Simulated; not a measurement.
Reactions of CH7GeNO, SMILES `C[NH][GeH2][OH]`.

Calculated with an electronic-structure code (gas phase, PBE0-D4/def2-TZVP geometries, no zero-point term in ΔE). CCSD(T)/CBS is the MP2 limit (def2-TZVPP, def2-QZVPP) plus CCSD(T) − MP2 in def2-TZVPP, frozen cores. This one scheme is used for every species. def2 core potentials past Kr. For Br, Cd, Ge outer-core shells are correlated without core-valence functions, which leaves a few kJ/mol of doubt a bond. Scalar relativity is left out up to krypton. Each species was taken in one conformer, which may not be the lowest.

Task: Order these by ΔE at CCSD(T)/CBS, lowest first. (Best estimate.)
A. `C[NH][GeH2][OH]` + `[Cl][Al]([Br])[Br]` → `C[NH][GeH]([OH])[Cl]` + `[Br][AlH][Br]`
B. `C[NH][GeH2][OH]` + `CNC(N)=O` → `N[C](=O)[GeH2][OH]` + `CNNC`
C. `C[NH][GeH2][OH]` + `N[SiH3]` → `[OH][GeH2][NH][SiH3]` + CH₃NH₂
D. `C[NH][GeH2][OH]` + `O[SiH2][SiH](O)F` → `CO[SiH2][SiH](O)F` + `[NH2][GeH2][OH]`
E. `C[NH][GeH2][OH]` + `[CH3][AlH][CH]=N` → `C[NH][GeH2][CH3]` + `N=[CH][AlH][OH]`
F. `C[NH][GeH2][OH]` + `[OH][Cd][F]` → `C[O][Cd][F]` + `[NH2][GeH2][OH]`
G. `C[NH][GeH2][OH]` + `O[SiH](O)C[SiH](O)Cl` → `[OH][GeH2][CH2][SiH](O)Cl` + `CN[SiH](O)O`
H. `C[NH][GeH2][OH]` + `C=CCC[SiH3]` → `C[NH][GeH2][SiH3]` + `C=CCCO`

Result: E (-22.1 kcal/mol), G (-7.7 kcal/mol), C (-3.0 kcal/mol), D (+5.6 kcal/mol), F (+8.2 kcal/mol), A (+15.9 kcal/mol), H (+24.7 kcal/mol), B (+47.6 kcal/mol).

Largest T1 diagnostic: 0.018, for `C[O][Cd][F]`.

Wall times of runs on species here (4 to 15 atoms): PBE0-D4/def2-TZVPP single point (24 runs), 0.6 to 9.5 s each on 2 to 4 threads, plus one NVIDIA H100 GPU for 3 of the runs; PBE0-D4/def2-TZVP vibrational analysis (13 runs), 15 s to 5 min each on 2 to 4 threads. They ran on various AMD EPYC, Arm Neoverse and Intel Xeon processors (where recorded). Some hosts and some GPUs were shared, so the times are rough. The program was a development build.
